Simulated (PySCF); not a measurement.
Spin-rotation constants: `N#CC1=C[C@H]2C=C[C@@H]1C=C2`, C9H7N

Geometry:
```json
{"atom": "N1", "x (Å)": "3.482", "y (Å)": "0.459", "z (Å)": "1.461"}
{"atom": "C2", "x (Å)": "2.469", "y (Å)": "0.237", "z (Å)": "0.969"}
{"atom": "C3", "x (Å)": "1.219", "y (Å)": "-0.006", "z (Å)": "0.387"}
{"atom": "C4", "x (Å)": "0.908", "y (Å)": "-1.000", "z (Å)": "-0.448"}
{"atom": "C5", "x (Å)": "-0.533", "y (Å)": "-0.977", "z (Å)": "-0.895"}
{"atom": "C6", "x (Å)": "-1.342", "y (Å)": "-0.984", "z (Å)": "0.390"}
{"atom": "C7", "x (Å)": "-1.039", "y (Å)": "0.002", "z (Å)": "1.216"}
{"atom": "C8", "x (Å)": "0.047", "y (Å)": "0.919", "z (Å)": "0.695"}
{"atom": "C9", "x (Å)": "-0.434", "y (Å)": "1.391", "z (Å)": "-0.662"}
{"atom": "C10", "x (Å)": "-0.737", "y (Å)": "0.405", "z (Å)": "-1.489"}
{"atom": "H11", "x (Å)": "1.585", "y (Å)": "-1.760", "z (Å)": "-0.794"}
{"atom": "H12", "x (Å)": "-0.787", "y (Å)": "-1.786", "z (Å)": "-1.575"}
{"atom": "H13", "x (Å)": "-2.078", "y (Å)": "-1.750", "z (Å)": "0.555"}
{"atom": "H14", "x (Å)": "-1.484", "y (Å)": "0.188", "z (Å)": "2.176"}
{"atom": "H15", "x (Å)": "0.308", "y (Å)": "1.727", "z (Å)": "1.375"}
{"atom": "H16", "x (Å)": "-0.501", "y (Å)": "2.442", "z (Å)": "-0.873"}
{"atom": "H17", "x (Å)": "-1.093", "y (Å)": "0.506", "z (Å)": "-2.498"}
```

Theory: PySCF, GIAO KT3/pcSseg-1 magnetisability, rotational g tensor and spin-rotation constants, non-relativistic, gas phase. Geometry: GFN2-xTB.

**Question.** Give the nuclear spin-rotation constants along the inertial axes (H = +C I·J) beside the isotropic shieldings.

**Answer.** Rotational constants 2.8788, 1.1573, 1.1449 GHz. A star marks the isotopologue with that one atom substituted, in its own axes.
| atom | isotope | Caa (kHz) | Cbb (kHz) | Ccc (kHz) | mean (kHz) | σ (ppm) |
| --- | --- | --- | --- | --- | --- | --- |
| N1 | 14N | 0.201 | 0.235 | 0.246 | 0.227 | -41.9 |
| H11 | 1H | -0.212 | 0.111 | -0.135 | -0.079 | 24.4 |
| H12 | 1H | -0.145 | 0.027 | -0.124 | -0.081 | 26.9 |
| H13 | 1H | -0.036 | -0.111 | 0.008 | -0.046 | 24.9 |
| H14 | 1H | -0.329 | 0.009 | 0.008 | -0.104 | 24.8 |
| H15 | 1H | -0.150 | 0.035 | -0.130 | -0.082 | 26.9 |
| H16 | 1H | -0.329 | 0.007 | 0.011 | -0.104 | 24.8 |
| H17 | 1H | -0.037 | -0.110 | 0.007 | -0.046 | 24.9 |
| C2 | 13C* | 0.048 | 0.481 | 0.495 | 0.341 | 72.0 |
| C3 | 13C* | 1.403 | 0.331 | 0.163 | 0.632 | 62.3 |
| C4 | 13C* | 1.255 | 0.526 | 0.167 | 0.650 | 35.2 |
| C5 | 13C* | 0.573 | 0.265 | 0.196 | 0.344 | 130.7 |
| C6 | 13C* | 0.844 | 0.310 | 0.469 | 0.541 | 49.5 |
| C7 | 13C* | 0.674 | 0.468 | 0.390 | 0.511 | 47.8 |
| C8 | 13C* | 0.563 | 0.270 | 0.211 | 0.348 | 127.9 |

For the geometry as given, no vibrational averaging.

Run time: the PySCF run behind this (17 atoms in its input) took 52 s of wall time on one thread of Arm Neoverse V2, with a peak memory of 0.77 GiB. The host was shared with other jobs, which can slow a run.
